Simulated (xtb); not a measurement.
xtb input:

```bash
xtb mol.xyz --gfn 2 --sp --chrg 1 --uhf 0
```
mol.xyz:
```
2

La    -0.00000000    -0.00000000    -0.23123364
O      0.00000000     0.00000000     1.64753969
```

Q: Which total energy does the run end on?

A: -4.64453 Eh (GFN2-xTB).
